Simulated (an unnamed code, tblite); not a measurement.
Cost and result up the ladder for GaCp* (C10H15Ga) (26 atoms). Charge 0, multiplicity 1. Geometry: PBE-D4/def2-SVP.

```xyz
26

Ga    0.537   -1.341    1.519
C     2.046   -0.848   -1.586
C     0.927   -0.401   -0.690
C    -0.411   -0.928   -0.684
C    -0.928   -2.023   -1.571
C    -1.184   -0.168    0.262
C    -2.651   -0.327    0.537
C    -0.323    0.831    0.839
C    -0.740    1.890    1.817
C     0.982    0.687    0.250
C     2.168    1.570    0.505
H     2.038   -0.292   -2.550
H     1.972   -1.926   -1.835
H     3.039   -0.680   -1.125
H    -1.788   -2.554   -1.116
H    -0.150   -2.780   -1.794
H    -1.277   -1.620   -2.548
H    -2.911   -0.051    1.578
H    -3.260    0.323   -0.131
H    -2.993   -1.368    0.373
H    -1.544    1.537    2.494
H    -1.129    2.792    1.295
H     0.106    2.224    2.451
H     2.152    2.000    1.527
H     2.196    2.426   -0.206
H     3.125    1.024    0.389
```

The unnamed code on 4 threads of Arm Neoverse V2 on a shared host; xTB runs through tblite. Times are rough, summed over both states, and most runs start from the orbitals of an earlier one. No level here is sound enough to serve as a yardstick. The other state is a doublet.

The xTB rows come from tblite. HOMO above LUMO, or a gap near zero within one spin, warns that the state may not be the lowest or that an electron is smeared out.

Raw xTB energies of ions are shifted by several eV.

| level | functions | wall time | vertical IE (eV) | remarks |
| --- | --- | --- | --- | --- |
| GFN2-xTB | 64 | – | 11.51 | – |
| GFN1-xTB | 79 | – | 12.38 | – |
| PBE-D4/def2-TZVP | 448 | 72 s | 7.47 | gap within one spin near zero (+1 doublet) |
| BHLYP-D4/def2-TZVP (with forces) | 448 | 3.4 min | 7.41 | – |
